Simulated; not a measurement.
The numbers below are computed, except where a source is named.
Isoelectronic series with 86 electrons, each ion in its NIST ground configuration. Level of theory: Dirac Kohn-Sham, PBEsol, spin-unpolarised, spherical densities, point nucleus; open shells are shared between the two j in proportion to 2j + 1 (a radial shooting solver on a logarithmic mesh with Libxc functionals). Total energies (hartree) and mean radii <r> (bohr):

\begin{tabular}{lrrrrrr}
ion & configuration & E (hartree) & 6p3/2 & 6p1/2 & 6s1/2 & 5d5/2 \\ \hline
Rn & [Rn] & -23615.2460 & 2.590 & 2.231 & 1.867 & 1.093 \\
Fr+ & [Rn] & -24322.3794 & 2.319 & 2.042 & 1.763 & 1.050 \\
Ra2+ & [Rn] & -25043.3460 & 2.129 & 1.895 & 1.671 & 1.010 \\
Ac3+ & [Rn] & -25778.3247 & 1.982 & 1.776 & 1.590 & 0.9741 \\
Th4+ & [Rn] & -26527.5116 & 1.862 & 1.676 & 1.518 & 0.9408 \\
Pa5+ & [Rn] & -27291.1182 & 1.762 & 1.590 & 1.454 & 0.9102 \\
U6+ & [Rn] & -28069.3709 & 1.675 & 1.514 & 1.395 & 0.8819 \\
Np7+ & [Hg] 5f1 6p5 & -28862.0312 & 1.612 & 1.458 & 1.351 & 0.8591 \\
Pu8+ & [Hg] 5f3 6p3 & -29669.5773 & 1.567 & 1.418 & 1.317 & 0.8413 \\
Am9+ & [Hg] 5f3 6p3 & -30493.6645 & 1.505 & 1.361 & 1.271 & 0.8181 \\
Cm10+ & [Hg] 5f4 6p2 & -31333.2539 & 1.458 & 1.318 & 1.235 & 0.7995 \\
\end{tabular}

Run times: 11 timed runs behind this needed 0.25 to 0.31 s of wall time each (median 0.28 s), on one thread (processor not recorded).
